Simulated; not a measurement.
Question: The protactinium ion Pa+, 90 electrons, occupied as [Rn] 5f2 7s2. All-electron calculation, Dirac Kohn-Sham, PBE, spin-unpolarised, spherical densities, point nucleus; open shells are shared between the two j in proportion to 2j + 1. Program: a radial shooting solver on a logarithmic mesh with Libxc functionals. Some entries of the table are withheld. Estimate them.

| orbital | occ. | eigenvalue (hartree) | <1/r> (bohr^-1) | r(max) (bohr) |
|---|---|---|---|---|
| 1s1/2 | 2 | -4145.363 | 120.7 | 0.008271 |
| 2s1/2 | 2 | -771.1365 | 30.41 | 0.04933 |
| 2p1/2 | 2 | -743.1245 | 30.30 | 0.03532 |
| 2p3/2 | 4 | -609.8128 | 22.50 | 0.04413 |
| 3s1/2 | 2 | -194.0823 | 11.07 | 0.1392 |
| 3p1/2 | 2 | (1) | 10.96 | 0.1290 |
| 3p3/2 | 4 | (2) | 8.902 | 0.1465 |
| 3d3/2 | 4 | -130.6928 | 8.805 | 0.1128 |
| 3d5/2 | 6 | -124.4468 | 8.386 | 0.1174 |
| 4s1/2 | 2 | -49.26747 | 4.739 | 0.3101 |
| 4p1/2 | 2 | -43.58125 | 4.624 | 0.3062 |
| 4p3/2 | 4 | -35.64246 | 3.916 | 0.3404 |
| 4d3/2 | 4 | (3) | (4) | 0.3284 |
| 4d5/2 | 6 | (5) | (6) | 0.3383 |
| 4f5/2 | 6 | (7) | 3.315 | 0.2888 |
| 4f7/2 | 8 | (8) | 3.260 | 0.2931 |
| 5s1/2 | 2 | -11.04224 | 2.090 | 0.6472 |
| 5p1/2 | 2 | -8.86052 | (9) | 0.6672 |
| 5p3/2 | 4 | -7.01449 | (10) | 0.7390 |
| 5d3/2 | 4 | -3.83221 | 1.491 | 0.8027 |
| 5d5/2 | 6 | -3.56023 | 1.436 | 0.8265 |
| 6s1/2 | 2 | -1.93659 | 0.8804 | 1.386 |
| 6p1/2 | 2 | -1.31211 | 0.7782 | 1.516 |
| 6p3/2 | 4 | -1.00856 | 0.6719 | 1.706 |
| 5f5/2 | 0.857143 | -0.35948 | (11) | 1.102 |
| 7s1/2 | 2 | -0.35771 | 0.3346 | 3.374 |
| 5f7/2 | 1.14286 | -0.33302 | (12) | 1.125 |

Answer: 
(1) 3p1/2 eigenvalue (hartree): -181.3997
(2) 3p3/2 eigenvalue (hartree): -150.7720
(3) 4d3/2 eigenvalue (hartree): -26.58690
(4) 4d3/2 <1/r> (bohr^-1): 3.735
(5) 4d5/2 eigenvalue (hartree): -25.12344
(6) 4d5/2 <1/r> (bohr^-1): 3.588
(7) 4f5/2 eigenvalue (hartree): -13.23521
(8) 4f7/2 eigenvalue (hartree): -12.85800
(9) 5p1/2 <1/r> (bohr^-1): 1.977
(10) 5p3/2 <1/r> (bohr^-1): 1.716
(11) 5f5/2 <1/r> (bohr^-1): 0.8781
(12) 5f7/2 <1/r> (bohr^-1): 0.8536

Cost: the run behind this took 0.24 s of wall time on one thread (processor not recorded).
